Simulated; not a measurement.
Ideal-gas functions of CH3NOSSi (`N=C1S[SiH]1O`) at 298.15 K and 1 bar, from a frequency run at PBE0-D4/def2-TZVP.

Molar mass 105.19 g/mol, point group C1 (symmetry number 1), electronic degeneracy 1, moments of inertia 99.371, 191.438, 258.319 u Å². Harmonic wavenumbers (cm⁻¹, unscaled): 154, 222, 325, 366, 427, 447, 603, 643, 692, 778, 828, 888, 958, 1176, 1741, 2289, 3473, 3902.

Use S(trans) = R[1.5 ln M + 2.5 ln T − 1.1517]; rotational temperatures θ = 24.2544 K / I; S(rot) = R[ln(√π/σ · √(T³/θAθBθC)) + 1.5]; for each mode x = 1.438777 ν̃/T, S = R[x/(eˣ − 1) − ln(1 − e⁻ˣ)] and H = RT x/(eˣ − 1); 1 cm⁻¹ = 0.0119627 kJ/mol; R = 8.31446 J/(mol·K).

Question: By hand: the entropy, in J/(mol·K).

Answer: Translation 166.9. Rotation: θ = 0.2441, 0.1267, 0.0939 K, giving 112.6. Vibration, mode by mode: 10.97, 8.13, 5.38, 4.59, 3.63, 3.37, 1.86, 1.60, 1.32, 0.95, 0.78, 0.61, 0.46, 0.19, 0.02, 0.00, 0.00, 0.00, in all 43.8. Electronic 0.0. Sum 323.3 J/(mol·K).

Question: By hand: H − E and G − E in kJ/mol, counted from the electronic energy.

Answer: Zero-point energy ½ × 19912 × 0.0119627 = 119.1; thermal vibration 8.2; translation, rotation and pV give 4 RT = 9.9. H − E = 137.2 kJ/mol, and G − E = 137.2 − 298.15 × 323.3/1000 = 40.8 kJ/mol.

Vibration gives 14 % of the entropy. The sum counts one conformer and one mirror image; others add a mixing term.

Wall times of runs on this molecule (8 atoms): PBE0-D4/def2-TZVP relaxation, 66 s; PBE0-D4/def2-TZVP vibrational analysis, 3.2 min. They ran on 2 threads of Arm Neoverse V1. The hosts were shared, and the program was a development build.
